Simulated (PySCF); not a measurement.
Magnetic shielding above rings: a mixed set.

Probes without a nucleus sit at each ring's centroid and 1 Å off its mean plane on both sides; NICS is minus the shielding there, NICSzz its component along the normal. Level: GIAO PBE0/pcSseg-1 (PySCF, non-relativistic, gas phase) on the GFN2-xTB geometries, one conformer each. Atom numbers follow the mapped SMILES.

**Question.** Order these rings by mean NICS(1)zz, lowest (most negative) first (ppm).
A. ring C5–C6–C7–N8–C9–C10 in `[CH3:1][C:2]([CH3:3])([O-:4])[c:5]1[cH:6][cH:7][n:8][cH:9][cH:10]1` (charge -1)
B. ring C2–S3–C4–S5–C6 in `[CH3:1][C@@H:2]1[S:3][CH2:4][S:5][C@@H:6]1[CH3:7]`
C. ring C4–C5–S6 in `[CH3:1][CH2:2][CH2:3][C@@H:4]1[CH2:5][S:6]1`
D. ring P4–C5–C6–C7–C9–C10 in `[CH3:1][C:2]#[C:3][P:4]1[CH2:5][CH2:6][C:7](=[O:8])[CH2:9][CH2:10]1`
E. ring N2–C3–C4–N7–N8 in `[CH3:1][n:2]1[cH:3][c:4]([CH:5]=[O:6])[n:7][n:8]1`
F. ring C4–C5–N6–N8–C9 in `[CH3:1][C:2](=[O:3])[c:4]1[cH:5][n:6]([CH3:7])[n:8][c:9]1[Cl:10]`

**Answer.** E (-31.4), F (-24.7), C (-22.9), A (-19.6), B (-6.5), D (3.5).

| SMILES | ring | NICS(0) | NICS(1) | NICS(1)zz | HOMA | rms pucker (Å) | ring atoms with four or more neighbours |
| --- | --- | --- | --- | --- | --- | --- | --- |
| Cn1cc(C=O)nn1 | 5-membered ring with 3 N; formal bonds all aromatic | -12.1 | -12.8 | -31.4 | 0.92 | 0.00 | 0 |
| CC(=O)c1cn(C)nc1Cl | 5-membered ring with 2 N; formal bonds all aromatic | -12.1 | -10.6 | -24.7 | 0.93 | 0.00 | 0 |
| CCC[C@@H]1CS1 | 3-membered ring with S; formal bonds all single | -48.0 | -8.6 | -22.9 | – | 0.00 | 2 |
| CC(C)([O-])c1ccncc1 | 6-membered ring with N; formal bonds all aromatic | -4.6 | -8.3 | -19.6 | 0.96 | 0.00 | 0 |
| C[C@@H]1SCS[C@@H]1C | 5-membered ring with 2 S; formal bonds all single | -10.9 | -5.2 | -6.5 | – | 0.24 | 3 |
| CC#CP1CCC(=O)CC1 | 6-membered ring with P; formal bonds all single | -1.6 | -2.0 | 3.5 | – | 0.29 | 4 |

NICS(0) gives another order. The isotropic NICS(1) gives the same order. HOMA uses Krygowski's 1993 parameters; it is left out where a ring has a four-coordinate atom, a triple bond, no multiple bond or a kind of bond without parameters. NICS(1) and NICS(1)zz are means over the two faces.

Timing: 6 timed runs behind this (PBE0/pcSseg-1 NMR shielding; inputs of 13 to 21 atoms) needed 51 s to 1.8 min of wall time each (median 64 s), on one thread of Intel Xeon Platinum 8581C (where recorded). Some hosts were shared, so the times are rough.
